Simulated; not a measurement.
Consider the formal exchange of groups at a C–C bond: `CCB(C)[SiH3]` + `C[NH][InH2]` → `C[NH][InH][CH3]` + `CB(C)[SiH3]`.

Gas-phase electronic energies from the program, PBE0-D4/def2-TZVP geometries. CCSD(T)/CBS adds triple-zeta CCSD(T) − MP2 to the extrapolated MP2 energy (def2 sets, frozen cores). Functionals use def2-TZVPP. B3LYP here is the variant with VWN-RPA as its local correlation; programs differ in this. Elements past krypton have def2 core potentials. For In outer-core shells are correlated without core-valence functions, which leaves a few kJ/mol of doubt a bond. One conformer a species, not always the lowest.

```
             level  ΔE (kcal/mol)
          B3LYP-D4           -7.7
           ωB97M-V           -7.8
            B2PLYP           -8.9
               PBE           -8.6
     HF/def2-TZVPP           -6.8
SCS-MP2/def2-TZVPP           -8.6
   CCSD/def2-TZVPP           -8.1
      HF/CBS(def2)           -6.9
```

Problem. What does CCSD(T)/CBS give? (An estimate is asked.)

Solution. Computed: -8.9 kcal/mol. The listed levels differ from it by 1.2, 1.1, 0.0, 0.3, 2.1, 0.3, 0.8, 2.0 kcal/mol.

Largest T1 diagnostic among the species: 0.016.

The D4 term adds +1.1 kcal/mol with B3LYP and +0.6 kcal/mol with PBE0; it sums over pairs of atoms, weighted by their polarisabilities, and B3LYP, whose exchange is more repulsive, gets the larger term. In def2-TZVPP, CCSD(T) changes the Hartree–Fock value by −1.4 kcal/mol (the triples alone add −0.2 kcal/mol) and MP2 changes it by −2.6 kcal/mol.

CCSD(T)/CBS has its own doubt, a few kJ/mol and more with outer-core shells, so smaller differences from it don't rank the levels.

Wall times of runs on species here (9 to 16 atoms): PBE0-D4/def2-TZVPP single point (4 runs), 2.2 to 4.4 s each; B97M-V/def2-TZVPP single point (3 runs), 7 to 12 s each; PBE0-D4/def2-TZVP relaxation (4 runs), 37 s to 2.1 min each; CCSD(T)/def2-TZVPP single point (4 runs), 86 s to 10 min each. They ran on 2 to 4 threads of various Arm Neoverse and Intel Xeon processors (where recorded). Some hosts were shared, and the program was a development build.
